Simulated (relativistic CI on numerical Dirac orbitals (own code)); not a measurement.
## Calculated levels, Ds⁸³⁺

Computed by Dirac-Coulomb-Breit CI, KLI orbitals optimised for each configuration, a model potential for QED, unscaled Slater integrals (own radial code, finite nucleus).

Configurations in the expansion (outside the closed core [Ne]): 3s2 3p6 3d9, 3s2 3p5 3d10, 3s 3p6 3d10, 3s2 3p6 3d8 4s, 3s2 3p6 3d8 4p, 3s2 3p6 3d8 4d, 3s2 3p4 3d10 4s, 3s2 3p5 3d9 4s, 3s2 3p6 3d8 4f, 3s2 3p6 3d7 4s2, 3s2 3p4 3d10 4p, 3s2 3p5 3d9 4p, 3s2 3p6 3d7 4s 4p, 3s2 3p4 3d10 4d, 3s 3p5 3d10 4s, 3s2 3p6 3d7 4s 4d, 3s2 3p5 3d9 4d, 3s2 3p6 3d8 5s, 3s2 3p6 3d7 4p2, 3s2 3p5 3d8 4s2, 3s2 3p5 3d9 4f, 3s2 3p6 3d8 5p, 3s 3p5 3d10 4p, 3s2 3p6 3d7 4p 4d, 3s 3p6 3d9 4s, 3s2 3p6 3d8 5d, 3s2 3p5 3d8 4s 4p, 3s2 3p6 3d8 5f, 3s2 3p6 3d8 5g, 3s 3p5 3d10 4d, 3s2 3p6 3d7 4d2, 3s2 3p5 3d8 4s 4d, 3s2 3p5 3d8 4p2, 3s 3p6 3d9 4p, 3s2 3p4 3d9 4s2, 3p6 3d10 4s. Levels of other configurations are missing.

The lowest level is 3s2 3p6 3d9 2D_5/2, with 100 % of that term; Hund's rules for 3s2 3p6 3d9 give 2D with J = 5/2, in agreement.

```
No.   Configuration  Term    J   E (eV)    %  Lifetime (s)         jj configuration (%)
  1     3s2 3p6 3d9    2D  5/2     0.00  100                              3d5/2^5 (100)
  2     3s2 3p6 3d9    2D  3/2   438.52  100      1.44e-09        3d3/2^3 3d5/2^6 (100)
  3    3s2 3p5 3d10   2P°  3/2  1100.26  100      1.11e-13                3p3/2^3 (100)
  4    3s2 3p5 3d10   2P°  1/2  3571.89  100      5.33e-15          3p1/2 3p3/2^4 (100)
  5      3d8(3F) 4s    4F  9/2  3899.85   82      6.12e-11             3d5/2^4 4s (100)
  6      3d8(3F) 4s    2F  7/2  3905.73   61      5.50e-12             3d5/2^4 4s (100)
  7      3d8(1D) 4s    2D  5/2  3917.30   48      1.71e-11             3d5/2^4 4s (100)
  8      3d8(1D) 4s    2D  3/2  3920.46   49      6.05e-12             3d5/2^4 4s (100)
  9      3d8(1S) 4s    2S  1/2  3954.83   57      1.53e-12              3d5/2^4 4s (99)
 10     3s 3p6 3d10    2S  1/2  4033.39   99      4.79e-15                      3s (99)
 11      3d8(3F) 4p   4D°  7/2  4095.58   44      7.06e-12          3d5/2^4 4p1/2 (100)
 12      3d8(3F) 4p   2G°  9/2  4097.55   41      9.13e-12          3d5/2^4 4p1/2 (100)
 13      3d8(1D) 4p   2P°  3/2  4112.13   30      9.14e-12          3d5/2^4 4p1/2 (100)
 14      3d8(1D) 4p   2F°  5/2  4113.21   39      8.79e-12          3d5/2^4 4p1/2 (100)
 15      3d8(1S) 4p   2P°  1/2  4149.53   67      5.92e-12          3d5/2^4 4p1/2 (100)
 16      3d8(3F) 4s    4F  7/2  4338.77   76      1.30e-11     3d3/2^3 3d5/2^5 4s (100)
 17      3d8(3F) 4s    4F  5/2  4340.69   63      9.76e-12     3d3/2^3 3d5/2^5 4s (100)
 18      3d8(3P) 4s    4P  5/2  4355.48   49      1.04e-11     3d3/2^3 3d5/2^5 4s (100)
 19      3d8(3P) 4s    4P  3/2  4357.28   28      1.01e-11     3d3/2^3 3d5/2^5 4s (100)
 20      3d8(1G) 4s    2G  9/2  4361.03   82      1.08e-11     3d3/2^3 3d5/2^5 4s (100)
 21      3d8(1G) 4s    2G  7/2  4362.98   81      8.15e-12     3d3/2^3 3d5/2^5 4s (100)
 22      3d8(3P) 4s    4P  3/2  4365.99   64      9.53e-12     3d3/2^3 3d5/2^5 4s (100)
 23      3d8(3P) 4s    2P  1/2  4369.83   67      4.85e-12     3d3/2^3 3d5/2^5 4s (100)
 24      3d8(3F) 4p   4G°  7/2  4533.66   54      1.52e-13  3d3/2^3 3d5/2^5 4p1/2 (100)
 25      3d8(3F) 4p   4F°  5/2  4535.79   38      3.03e-14  3d3/2^3 3d5/2^5 4p1/2 (100)
 26  3s2 3p6 3d8 4p   2D°  3/2  4550.28   26      7.35e-14  3d3/2^3 3d5/2^5 4p1/2 (100)
 27      3d8(3P) 4p   2D°  5/2  4552.82   29      2.18e-14  3d3/2^3 3d5/2^5 4p1/2 (100)
 28      3d8(1G) 4p   2H°  9/2  4555.01   61      9.23e-12  3d3/2^3 3d5/2^5 4p1/2 (100)
 29      3d8(3P) 4p   4P°  1/2  4558.65   51      9.23e-12  3d3/2^3 3d5/2^5 4p1/2 (100)
 30      3d8(1G) 4p   2F°  7/2  4560.53   53      1.35e-14  3d3/2^3 3d5/2^5 4p1/2 (100)
```

Energies count from the lowest computed level; ° marks odd parity; lifetimes are radiative, by E1, M1, E2, M2 decay to levels of this space only. Percentages are summed over parent terms; the parents shown are those of the largest component, closed shells are left out there. Filled j subshells are mostly left out of the jj labels.

The mean weight of the leading LS term, summed over parents, in these 30 levels is 61 %, and that of the leading jj configuration (from the same eigenvectors) 100 %, so jj coupling describes them better and the LS labels are nominal.

At this charge energies of transitions that change n are usually good to better than 1 %, and those within a shell (Δn = 0) to a few per cent.

LS names give the leading component of a level, which can be under half, so a name can repeat, a term be missing and a line seem to break the LS rules.

Run time: the calculation behind this took 13 s of wall time on one thread (processor not recorded).
